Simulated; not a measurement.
Results of a calculation; reference values are marked as such.
Species: Eu. Configuration: [Xe] 4f7 6s1.75 6p0.25 (fractional occupations, a model configuration).

Level of theory: scalar-relativistic Kohn-Sham, OLYP, spin-polarised, spherical densities, finite nucleus; open shells are filled with parallel spins first (spin-orbit coupling, left out, can overturn this in heavy ions); Fermi nuclear charge, rms radius 5.1115 fm (a radial shooting solver on a logarithmic mesh with Libxc functionals).

Energy parts (Ry):
part                       energy
total                 -21695.2068
kinetic                23239.1401
electron-nucleus      -52879.4495
Hartree                 8438.2447
exchange-correlation    -493.1420

Orbitals (lengths in bohr, moments of r in powers of bohr; <r^-3> diverges for s and p1/2):
orbital,occ.,eigenvalue (Ry),<1/r>,<r^-3>,<r>,<r^4>
1s up,1,-3554.205,70.20,-,0.02232,1.226e-06
1s down,1,-3554.204,70.20,-,0.02232,1.226e-06
2s up,1,-583.9936,16.27,-,0.09512,0.0001961
2s down,1,-583.9890,16.27,-,0.09512,0.0001960
2p up,3,-520.4319,15.23,10780,0.08389,0.0001459
2p down,3,-520.4286,15.23,10780,0.08389,0.0001459
3s up,1,-128.5799,5.962,-,0.2496,0.007651
3s down,1,-128.3937,5.969,-,0.2494,0.007617
3p up,3,-108.7928,5.613,2244,0.2481,0.008010
3p down,3,-108.6067,5.620,2251,0.2478,0.007968
3d up,5,-82.33910,5.329,304.2,0.2259,0.006423
3d down,5,-82.19678,5.335,305.1,0.2256,0.006375
4s up,1,-25.65763,2.508,-,0.5661,0.1903
4s down,1,-25.22498,2.507,-,0.5659,0.1901
4p up,3,-19.14742,2.306,497.5,0.5994,0.2501
4p down,3,-18.71542,2.305,496.6,0.5992,0.2500
4d up,5,-10.08160,2.026,56.05,0.6538,0.4019
4d down,5,-9.64565,2.025,55.87,0.6543,0.4058
4f up,7,-0.35143,1.432,6.995,0.9398,4.950
5s up,1,-3.39965,0.9672,-,1.370,6.618
5s down,1,-3.14529,0.9415,-,1.400,7.279
5p up,3,-1.83703,0.8135,66.99,1.607,13.54
5p down,3,-1.65567,0.7845,60.56,1.656,15.46
6s up,1,-0.27135,0.2944,-,4.242,674.7
6s down,0.75,-0.23444,0.2821,-,4.461,874.1
6p up,0.25,-0.09375,0.2021,3.061,6.220,3759
6p down,0,-0.07805,0.1799,2.245,6.960,5522

The highest occupied level is 6p up at -1.276 eV. The spin density at the nucleus is 10.77 e/bohr^3 (1s 0.03, 2s -0.91, 3s -17.15, 4s 3.25, 5s 18.67, 6s 6.87). The density falls to 0.001 e/bohr^3 at r = 5.26 bohr.

Time and hardware: the run behind this took 0.27 s of wall time on one thread (processor not recorded).
